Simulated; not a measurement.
Species: CHAlN, SMILES `[C-]#[N+][AlH-]` (charge -1, multiplicity 3).

### Question
Give a relaxed geometry from B3LYP-D3(BJ)/def2-TZVPD.

### Answer
One answer among several that fit: the end point of this relaxation (other conformers can exist; outside a Z-matrix the atoms follow the SMILES, hydrogens last).
Bonded distances (Å): C1–N2 1.172, N2–Al3 1.884, Al3–H4 1.610. Bond angles (°): C1–N2–Al3 176.6, N2–Al3–H4 113.2.
